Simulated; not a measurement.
**SiH3F ··· CH3F**

The pair of SiH3F (SMILES [SiH3]F, atoms 1–5) and CH3F (SMILES CF, atoms 6–10), both closed shells, in one local arrangement (a lower one may exist), relaxed at PBE0-D4/def2-TZVP:

Si1  (0.112, 0.046, -1.945)
F2  (-0.602, -1.091, -1.065)
H3  (1.550, 0.087, -1.600)
H4  (-0.551, 1.342, -1.684)
H5  (-0.061, -0.338, -3.368)
C6  (-0.117, -0.051, 1.977)
F7  (0.440, 0.797, 1.038)
H8  (0.673, -0.400, 2.646)
H9  (-0.575, -0.893, 1.459)
H10  (-0.870, 0.501, 2.544)
(Å)

Basis: def2-TZVPPD, with def2-QZVPPD for the basis limit; cores frozen in the correlated methods. B3LYP uses VWN-RPA correlation. Extrapolation: Hartree–Fock as exp(−7.88 √X), correlation as X^−2.97. Interaction energies count from these two fragments, frozen as in the pair, with the counterpoise correction; negative means bound.

What is the interaction energy by CCSD(T) at an estimated basis limit (MP2 extrapolated from triple and quadruple zeta, plus CCSD(T) − MP2 in triple zeta)? (To be estimated.)

The calculation gives: -2.63 kcal/mol. Hartree–Fock alone gives -0.92 kcal/mol at the basis limit. It counts from the two fragments frozen as in the pair.

The same quantity by other methods in triple zeta, and each one's difference from that estimate:
| method | E_int (kcal/mol) | difference |
| --- | --- | --- |
| PBE-D4 | -2.50 | 0.13 |
| revPBE-D4 | -2.10 | 0.53 |
| BLYP-D4 | -2.31 | 0.32 |
| r2SCAN-D4 | -2.74 | -0.11 |
| B97M-V | -2.65 | -0.02 |
| PBE0-D4 | -2.54 | 0.09 |
| B3LYP-D4 | -2.61 | 0.02 |
| HSE06-D4 | -2.51 | 0.12 |
| wB97X-V | -2.72 | -0.09 |
| wB97M-V | -2.71 | -0.07 |
| B2PLYP | -1.66 | 0.97 |
| HF | -0.91 | 1.72 |
| MP2 | -2.20 | 0.43 |
| CCSD | -2.16 | 0.47 |
| CCSD(T) | -2.37 | 0.26 |
Differences are method less estimate.

Which atoms make the shortest contact between the fragments?

F2 and H9, 2.53 Å apart.

Basis-set superposition shift (counterpoise-corrected less uncorrected): CCSD(T) 0.54; MP2 0.52; HF 0.08; PBE0-D4 0.08; wB97M-V 0.09 kcal/mol.

The T1 diagnostic stays at or below 0.012.

For scale, one of the runs: CCSD(T)/def2-TZVPPD, 267 basis functions, launched by `dft run in.yaml --threads 4 --pin off --events-out ev --progress --plain --max-ram 9574MiB`. Time: 40 s of wall clock on 4 CPU threads of an AMD EPYC 9R45; the host was shared. Peak host memory: 6.8 GiB.
